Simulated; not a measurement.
Ionisation ladder of xenon, from Xe XLV to Xe LIV. Each ion is in the ground configuration listed by NIST, and IE = E(next ion) - E(this ion), with E = 0 for the bare nucleus. All-electron calculation, scalar-relativistic Kohn-Sham, LDA (Slater exchange, VWN5 correlation), spin-polarised, spherical densities, finite nucleus; open shells are filled with parallel spins first (spin-orbit coupling, left out, can overturn this in heavy ions); Fermi nuclear charge, rms radius 4.7859 fm. Program: a radial shooting solver on a logarithmic mesh with Libxc functionals.

species	configuration	E (hartree)	IE, Delta-SCF (eV)	-e(HOMO) (eV)	HOMO	<r> HOMO (bohr)	IE, NIST (eV)	kind	error (eV)
Xe XLV	[Ne]	-5558.47636	7769.8	7658.5	2p	0.0980	7660	theory	+109.8
Xe XLVI	[He] 2s2 2p5	-5272.94121	7996.7	7885.9	2p down	0.0973	7889	theory	+107.7
Xe XLVII	[He] 2s2 2p4	-4979.06732	8220.0	8111.6	2p down	0.0965	8144	theory	+76.0
Xe XLVIII	[He] 2s2 2p3	-4676.98906	8523.7	8407.3	2p up	0.0955	8382	theory	+141.7
Xe XLIX	[He] 2s2 2p2	-4363.74839	8759.7	8644.0	2p up	0.0948	8971	theory	-211.3
Xe L	[He] 2s2 2p1	-4041.83452	8991.8	8878.6	2p up	0.0941	9243	theory	-251.2
Xe LI	[He] 2s2	-3711.39374	9589.4	9503.6	2s	0.108	9581	theory	+8.4
Xe LII	[He] 2s1	-3358.99049	9815.4	9729.3	2s up	0.108	9810.4	theory	+5.0
Xe LIII	[He]	-2998.28159	40310	39964	1s	0.0265	40271.7	theory	+38.1
Xe LIV	1s1	-1516.92450	41278	40930	1s up	0.0263	41299.9	theory	-22.3

Reference values: NIST Atomic Spectra Database (exp. = measured, semi-emp. = semi-empirical, theory = theoretical value adopted there). The ionisation energy per charge of the ion left behind rises most, in proportion, at Xe LIII ([He]), from 188.76 to 760.56 eV. Open shells are spherical and high-spin; term and fine-structure splittings are not resolved. Spin-orbit splitting is averaged out at the scalar-relativistic level.

Timing: 10 timed runs behind this took 0.03 to 0.08 s of wall time each (median 0.06 s), on one thread (processor not recorded).
